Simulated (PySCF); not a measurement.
InP (SMILES [P]=[In]), triplet, geometry from GFN2-xTB (such geometries of metal compounds can be far from the true shape) (core potentials on In); PySCF with DF-R2SCAN/def2-SVP. The run converged on a σ¹π³ (³Π) triplet, as the spin in both P 3pz and the P 3px/3py pair shows, and not on the σ²π² (³Σ⁻) triplet expected as the ground state, so the energy and dipole moment are those of the ³Π solution.

PySCF was given this input:
```python
from pyscf import gto, scf, dft

mol = gto.Mole()
mol.atom = '''
    In   -0.000000   -0.000000   -0.613897
    P     0.000000    0.000000    2.005398
'''
mol.basis = 'def2-svp'
mol.ecp = {'In': 'def2-svp'}
mol.charge = 0
mol.spin = 2
mol.verbose = 5
mol.build()

mf = dft.UKS(mol)
mf.xc = 'r2scan'
mf = mf.density_fit(auxbasis='def2-universal-jkfit')
mf.kernel()
mf.analyze()
```

The log (banner, timings and long lists left out):

```
PySCF version 2.14.0

[INPUT] verbose = 5
[INPUT] max_memory = 4000
[INPUT] num. atoms = 2
[INPUT] num. electrons = 36
[INPUT] charge = 0
[INPUT] spin (= nelec alpha-beta = 2S) = 2
[INPUT] symmetry False subgroup None
[INPUT] Mole.unit = angstrom
[INPUT] Symbol           X                Y                Z      unit          X                Y                Z       unit  Magmom
[...]
[INPUT] ---------------- BASIS SET ----------------
[INPUT] l, kappa, [nprim/nctr], expnt,             c_1 c_2 ...
[INPUT] P
[...]
                                1203.681359       0.043007628959
                                273.44227031      0.19363986252
                                76.655541517      0.49651693399
                                23.516927435      0.44983262479
[...]
                                4.2770343323      -0.57649840368
                                1.6940256888      -0.54239583865
[...]
                                51.27415503       0.065409765745
                                15.921595892      0.24033730279
                                5.5069913481      0.46318321788
                                1.9537719426      0.37392563382
[...]
[INPUT] In
[...]
                                23.324282101      -0.090887432418
                                16.868026844      0.28096825177
                                6.7866498137      -0.70697832452
                                1.6782596016      0.98671644913
                                0.78396870439     0.62568576302
[...]
                                0.83753492534     -0.59696724334
[...]
                                8.8709038051      -0.324370293
                                1.1342905889      0.61162217018
                                0.52667652433     0.17609640386
[...]
                                18.290046326      -0.011208558948
                                3.255189459       0.30384519161
                                1.3874842584      0.54078109979
                                0.54248962672     0.38232680038
[...]
nuclear repulsion = 63.6395753207638
number of shells = 18
number of NR pGTOs = 97
number of NR cGTOs = 44
basis = def2-svp
ecp = {'In': 'def2-svp'}

******** <class 'pyscf.df.df_jk.DFUKS'> ********
method = DFUKS
initial guess = minao
damping factor = 0
level_shift factor = 0
DIIS = <class 'pyscf.scf.diis.CDIIS'>
diis_start_cycle = 1
diis_space = 8
diis_damp = 0
SCF conv_tol = 1e-09
SCF conv_tol_grad = None
SCF max_cycles = 50
[...]
converged SCF energy = -531.3619106213  <S^2> = 2.049536  2S+1 = 3.0328442
Total Energy =                        -531.361910621300353
[...]
1 P 4s           0.00000  -0.00000   0.00951  -0.00821
1 P 2px          0.00009  -0.00014  -0.00000   0.00000
1 P 2py         -0.00014  -0.00009  -0.00000   0.00000
1 P 2pz         -0.00000  -0.00000  -0.00378  -0.00016
1 P 3px          0.00188  -0.00289   0.00000  -0.00000
1 P 3py         -0.00290  -0.00187  -0.00000   0.00000
1 P 3pz          0.00000  -0.00000  -0.07824   0.01308
1 P 4px          0.00334  -0.00517   0.00000  -0.00000
1 P 4py         -0.00515  -0.00335  -0.00000   0.00000
1 P 4pz         -0.00000   0.00000  -0.03495   0.01611
1 P 3dxy         0.00000   0.00000   0.00002  -0.00000
1 P 3dyz        -0.01458  -0.00945  -0.00000  -0.00000
1 P 3dz^2       -0.00000  -0.00000   0.07775   0.00332
1 P 3dxz         0.00944  -0.01460   0.00000  -0.00000
1 P 3dx2-y2      0.00000   0.00000   0.00001  -0.00000

spin_pop of  0 In 4s       -0.00000
spin_pop of  0 In 5s        0.08473
spin_pop of  0 In 6s        0.00353
spin_pop of  0 In 7s        0.00084
spin_pop of  0 In 4px       0.00223
spin_pop of  0 In 4py      -0.00063
spin_pop of  0 In 4pz       0.00013
spin_pop of  0 In 5px       0.01901
spin_pop of  0 In 5py      -0.00010
spin_pop of  0 In 5pz      -0.00004
spin_pop of  0 In 6px       0.01427
spin_pop of  0 In 6py      -0.08054
spin_pop of  0 In 6pz      -0.00602
spin_pop of  0 In 7px       0.09222
spin_pop of  0 In 7py       0.00000
spin_pop of  0 In 7pz       0.00010
spin_pop of  0 In 4dxy      0.00274
spin_pop of  0 In 4dyz      0.00515
spin_pop of  0 In 4dz^2     0.00007
spin_pop of  0 In 4dxz      0.00038
spin_pop of  0 In 4dx2-y2    0.00000
spin_pop of  0 In 5dxy      0.00334
spin_pop of  0 In 5dyz      0.00566
spin_pop of  0 In 5dz^2     0.00224
spin_pop of  0 In 5dxz     -0.00037
spin_pop of  0 In 5dx2-y2    0.00003
spin_pop of  1 P 1s        0.00000
spin_pop of  1 P 2s        0.00019
spin_pop of  1 P 3s        0.00045
spin_pop of  1 P 4s        0.00426
spin_pop of  1 P 2px       0.00003
spin_pop of  1 P 2py       0.00006
spin_pop of  1 P 2pz       0.00007
spin_pop of  1 P 3px       0.37637
spin_pop of  1 P 3py       0.70360
spin_pop of  1 P 3pz       0.75801
spin_pop of  1 P 4px      -0.00131
spin_pop of  1 P 4py       0.00037
spin_pop of  1 P 4pz       0.00622
spin_pop of  1 P 3dxy      0.00021
spin_pop of  1 P 3dyz      0.00033
spin_pop of  1 P 3dz^2     0.00287
spin_pop of  1 P 3dxz     -0.00074
spin_pop of  1 P 3dx2-y2    0.00005
In total            19.00000 | 17.00000
Dipole moment(X, Y, Z, Debye): -0.00000, -0.00000, -2.93337
```
